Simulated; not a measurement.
The gradient vanishes at this geometry of K(OH) (point group C∞v).

```xyz
3

K     -1.2055    -0.8928    -1.0114
O      0.2834     0.2099     0.2378
H      0.9221     0.6830     0.7736
```
Charge 0, spin multiplicity 1.

**Question.** A frequency calculation with frozen-core CCSD(T)/def2-TZVP, restricted follows. What does it show?

**Answer.** Minimum. Vibrational wavenumbers (cm⁻¹): 381, 381, 454, 3881. Frozen core orbitals: 6, fewer than the noble-gas cores hold.
